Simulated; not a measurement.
A geometry relaxed with PBE0-D4/def2-TZVP, charge 0, multiplicity 1:

```xyz
7

N      1.0835    -0.0020    -0.1709
Si    -0.5868    -0.2309     0.0555
Cl    -1.6604     1.4843     0.4986
H      1.4263     0.4482    -1.0045
H      1.6815     0.1890     0.6171
H     -1.1617    -0.7517    -1.2027
H     -0.7824    -1.1368     1.2069
```

Q: Write the SMILES and the bond lengths and angles.

A: `N[SiH2]Cl`
Bonded distances (Å): N1–Si2 1.701, N1–H4 1.008, N1–H5 1.008, Si2–Cl3 2.072, Si2–H6 1.478, Si2–H7 1.478. Angles (°): Si2–N1–H4 120.3, Si2–N1–H5 120.3, H4–N1–H5 111.1, N1–Si2–Cl3 115.2, N1–Si2–H6 108.4, N1–Si2–H7 108.4, Cl3–Si2–H6 105.8, Cl3–Si2–H7 105.8, H6–Si2–H7 113.3.
